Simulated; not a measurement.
Results of a calculation; reference values are marked as such.
Species: Mt. Configuration: [Rn] 5f14 6d7 7d2 (a chosen configuration; the ground configuration is not known). Code: a radial shooting solver on a logarithmic mesh with Libxc functionals. Model: scalar-relativistic Kohn-Sham, SCAN, spin-unpolarised, spherical densities, finite nucleus; meta-GGA in the generalised Kohn-Sham scheme; Fermi nuclear charge, rms radius 6.02 fm (estimated from 0.836 A^(1/3) + 0.57 fm).

Normalised radial functions P(r) = r R(r), r in bohr:

r               5p       5d
0.0004619   0.0037   0.0000
0.0005508   0.0048   0.0000
0.0006515   0.0063   0.0000
0.0007769   0.0082   0.0000
0.0009264   0.0107   0.0001
0.001096    0.0138   0.0001
0.001307    0.0181   0.0001
0.001546    0.0233   0.0002
0.001843    0.0304   0.0004
0.002198    0.0395   0.0006
0.0026      0.0506   0.0009
0.0031      0.0654   0.0013
0.003697    0.0843   0.0021
0.004373    0.1068   0.0032
0.005215    0.1359   0.0051
0.006219    0.1715   0.0079
0.007356    0.2121   0.0120
0.008772    0.2615   0.0185
0.01038     0.3144   0.0278
0.01237     0.3735   0.0422
0.01475     0.4316   0.0633
0.01745     0.4793   0.0920
0.02081     0.5105   0.1336
0.02482     0.5085   0.1899
0.02936     0.4610   0.2588
0.03501     0.3494   0.3465
0.04174     0.1682   0.4448
0.04938    -0.0622   0.5375
0.05888    -0.3315   0.6125
0.06965    -0.5607   0.6354
0.08306    -0.6935   0.5746
0.09904    -0.6365   0.3991
0.1172     -0.3677   0.1198
0.1397      0.0996  -0.2550
0.1666      0.6098  -0.6220
0.1971      0.9380  -0.8480
0.235       0.9194  -0.8340
0.278       0.4900  -0.5268
0.3315     -0.2719   0.0531
0.3953     -1.0557   0.7219
0.4676     -1.5420   1.2413
0.5575     -1.6255   1.4953
0.6648     -1.3299   1.4112
0.7865     -0.8900   1.1108
0.9378     -0.4741   0.7254
1.118      -0.2022   0.3957
1.323      -0.0717   0.1862
1.577      -0.0187   0.0693
1.866      -0.0039   0.0217
2.225      -0.0006   0.0052
2.653      -0.0001   0.0009
3.139      0.0000   0.0001
3.743      0.0000   0.0000
4.463      0.0000   0.0000
5.279      0.0000   0.0000
6.295      0.0000   0.0000
7.507      0.0000   0.0000
8.88       0.0000   0.0000
10.59       0.0000   0.0000
12.53       0.0000   0.0000
14.94       0.0000   0.0000
17.81       0.0000   0.0000
21.07       0.0000   0.0000
25.12       0.0000   0.0000

5p: eigenvalue -444.62 eV, 3 radial nodes at r = 0.0473, 0.135, 0.313 bohr, <r> = 0.550 bohr, 90 % of the charge inside 0.778 bohr. 5d: eigenvalue -243.97 eV, 2 radial nodes at r = 0.124, 0.327 bohr, <r> = 0.624 bohr, 90 % of the charge inside 0.899 bohr.

Empty levels of this run are not shown, since the potential may be unsettled where no density lies.

Run time: the calculation behind this took 0.25 s of wall time on one thread of Arm Neoverse N1. The host was shared, so the time is rough.
